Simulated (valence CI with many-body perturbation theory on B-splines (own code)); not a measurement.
## Forbidden lines of U⁺

Level of theory: relativistic CI+MBPT: five valence electrons over a frozen Dirac-Fock core [Rn], a basis of 7 s, 7 p, 7 d, 7 f, 4 g, 2 h functions for each j, with the one-electron correlation potential Σ1, the two-electron term Σ2, the three-electron term Σ3, Breit, model QED; selected CI, second order for the rest (own B-spline code, finite nucleus).

Against measured spectra of neutral and singly charged lanthanides and actinides this method errs by a few hundred cm⁻¹ within a configuration and by up to about 5,000 between configurations. Among the levels kept, up to 1800 cm⁻¹ of a level comes from second order outside the variational space, and about a tenth of that is noise between levels of different J, which matters for small intervals. Only levels of the ground parity were solved; by the run's estimate the other parity begins above the list, which can be wrong where configurations are misplaced.

Lines 1 to 50 of 99 in falling wavelength, among levels below 11823 cm⁻¹, chosen from the decays that carry over 1 % of a level's rate. Wavelengths and rates use the calculated energies, so an error of 800 cm⁻¹ moves a line at 6451 nm by 52 % and its rate by three times that or more. Electric multipoles are in the length gauge, E1 and E2 with the static RPA response of the core. S is in atomic units (e²a₀⁴ for E2 and M2, e²a₀⁶ for E3), for M1 in squared Bohr magnetons. Weak lines are less certain than strong ones. Lines between different terms over intervals too small for the method are left out, as are lines whose strength nearly cancels. Where a level lies close to another of its J and parity, the split of strength between their lines is uncertain. Intervals below about 800 cm⁻¹, as at the head of this list, are uncertain by tens of per cent.

Names give the largest LS component (configuration and term), which can be under half, so a name can repeat, a term be missing and a line seem to break the LS rules; names also repeat where a configuration has a term twice. Letters in brackets count levels of one name in rising energy.

```csv
λ vac (nm),Upper,Lower,Type,A (s⁻¹),S (a.u.)
11650,5f3 6d 7s 6H°_7/2 [a],5f3 6d 7s 6H°_5/2 [a],M1,2.16e-02,1.01e+01
11480,5f3 6d 7s 6I°_9/2 [a],5f3 6d 7s 6I°_7/2,M1,2.15e-02,1.20e+01
9482,5f3 6d 7s 4I°_13/2,5f3 6d 7s 4I°_11/2,M1,2.81e-02,1.25e+01
7996,5f3 6d 7s 6G°_3/2 [b],5f3 6d 7s 6G°_5/2 [a],M1,1.97e-03,1.49e-01
7231,5f3 6d 7s 6K°_11/2 [a],5f3 6d 7s 6K°_9/2,M1,1.17e-01,1.97e+01
6997,5f3 6d 7s 6L°_13/2,5f3 6d 7s 6L°_11/2,M1,1.19e-01,2.12e+01
6451,5f3 6d 7s 4H°_9/2,5f3 6d 7s 6K°_11/2 [b],M1,2.12e-02,2.11e+00
5601,5f3 6d2 6M°_13/2 [b],5f3 6d2 6M°_13/2 [a],M1,2.65e-02,2.42e+00
5487,5f3 6d 7s 4H°_9/2,5f3 6d 7s 6H°_7/2 [a],M1,8.11e-02,4.97e+00
5472,5f3 6d 7s 4H°_7/2 [a],5f3 6d 7s 6I°_7/2,M1,1.65e-02,8.04e-01
5360,5f3 6d 7s 6H°_7/2 [b],5f3 6d 7s 4H°_9/2,M1,2.77e-02,1.26e+00
5201,5f3 6d 7s 4I°_11/2,5f3 6d 7s 6K°_11/2 [b],M1,2.03e-02,1.27e+00
4949,5f3 6d2 6M°_15/2,5f3 6d2 6M°_13/2 [b],M1,6.37e-02,4.58e+00
4795,5f3 6d 7s 4P°_1/2,5f3 6d 7s 6H°_5/2 [a],E2,1.65e-08,7.47e-03
4538,5f3 6d 7s 4H°_7/2 [a],5f3 6d 7s 6H°_7/2 [a],M1,5.14e-03,1.43e-01
4535,5f3 6d 7s 4I°_11/2,5f3 6d 7s 6K°_13/2,M1,1.52e-02,6.33e-01
3875,5f3 7s2 4G°_5/2,5f3 7s2 4F°_3/2,M1,1.18e-01,1.52e+00
3875,5f3 6d 7s 6I°_11/2,5f3 6d 7s 4H°_9/2,M1,1.23e-01,3.18e+00
3698,5f3 6d 7s 6G°_5/2 [a],5f3 6d 7s 6I°_7/2,M1,1.26e-02,1.42e-01
3648,5f3 6d 7s 6I°_9/2 [b],5f3 6d 7s 6I°_7/2,M1,3.10e-01,5.59e+00
3582,5f3 6d 7s 4K°_11/2,5f3 6d 7s 6K°_11/2 [b],M1,3.79e-02,7.76e-01
3351,5f3 6d 7s 6K°_15/2,5f3 6d 7s 6K°_13/2,M1,1.99e+00,4.44e+01
3266,5f3 6d 7s 4H°_7/2 [a],5f3 6d 7s 6H°_5/2 [a],M1,5.16e-02,5.34e-01
3222,5f3 6d 7s 6G°_3/2 [b],5f3 6d 7s 4P°_1/2,M1,1.02e-03,5.06e-03
3208,5f3 6d 7s 6I°_9/2 [b],5f3 6d 7s 6H°_7/2 [a],M1,1.63e-02,2.00e-01
3169,5f3 6d 7s 6I°_11/2,5f3 6d 7s 6I°_9/2 [a],M1,1.53e+00,2.17e+01
3080,5f3 6d 7s 6K°_13/2,5f3 6d 7s 6K°_11/2 [a],M1,2.39e+00,3.62e+01
2822,5f3 6d 7s 6L°_15/2,5f3 6d 7s 6L°_13/2,M1,3.13e+00,4.17e+01
2776,5f3 6d 7s 6L°_17/2,5f3 6d 7s 6L°_15/2,M1,4.08e+00,5.83e+01
2711,5f3 6d 7s 6H°_7/2 [b],5f3 6d 7s 6H°_7/2 [a],M1,8.08e-02,4.77e-01
2704,5f3 6d 7s 4I°_13/2,5f3 6d 7s 6L°_15/2,M1,1.01e-01,1.04e+00
2650,5f3 6d 7s 6H°_9/2,5f3 6d 7s 6I°_7/2,M1,2.12e-01,1.46e+00
2644,5f3 6d 7s 6H°_5/2 [a],5f3 6d 7s 6K°_9/2,E2,5.60e-04,3.88e+01
2627,5f3 6d2 6M°_15/2,5f3 6d2 6M°_13/2 [a],M1,2.95e+00,3.17e+01
2604,5f3 7s2 4I°_13/2,5f3 7s2 4I°_11/2,M1,2.37e+00,2.17e+01
2582,5f3 6d 7s 6G°_3/2 [a],5f3 6d 7s 6H°_5/2 [a],M1,2.54e-01,6.49e-01
2577,5f3 6d 7s 4K°_13/2,5f3 6d 7s 6K°_11/2 [b],M1,1.58e+00,1.41e+01
2539,5f3 6d 7s 6G°_5/2 [a],5f3 6d 7s 6H°_5/2 [a],M1,4.04e-01,1.47e+00
2410,5f3 6d 7s 6H°_9/2,5f3 6d 7s 6H°_7/2 [a],M1,1.22e+00,6.36e+00
2388,5f3 6d2 6M°_13/2 [a],5f3 6d 7s 6L°_11/2,M1,1.37e+00,9.70e+00
2376,5f3 6d 7s 6K°_15/2,5f3 6d2 6M°_13/2 [a],M1,2.03e-01,1.62e+00
2327,5f3 6d 7s 4K°_11/2,5f3 6d2 6M°_13/2 [a],M1,7.47e-02,4.19e-01
2259,5f3 6d 7s 4I°_13/2,5f3 7s2 4I°_11/2,M1,3.95e-02,2.36e-01
2220,5f3 6d 7s 6I°_9/2 [a],5f3 6d 7s 6K°_11/2 [a],M1,1.57e-02,6.37e-02
2215,5f3 7s2 4I°_11/2,5f3 7s2 4I°_9/2,M1,3.33e+00,1.61e+01
2199,5f3 6d 7s 6H°_7/2 [b],5f3 6d 7s 6H°_5/2 [a],M1,8.55e-01,2.70e+00
2155,5f3 6d 7s 6H°_7/2 [a],5f3 6d 7s 6K°_9/2,M1,2.04e-03,6.05e-03
2134,5f3 7s2 4G°_5/2,5f3 6d 7s 6H°_5/2 [a],M1,2.68e-03,5.79e-03
2069,5f3 6d 7s 6H°_5/2 [a],5f3 7s2 4I°_9/2,E2,5.75e-04,1.17e+01
2036,5f3 6d 7s 6K°_11/2 [b],5f3 6d 7s 6K°_9/2,M1,2.88e+00,1.08e+01
```

Time and hardware: the run behind this needed 30 min of wall time on one thread of Arm Neoverse V1. The host was shared with other jobs, which can slow a run.
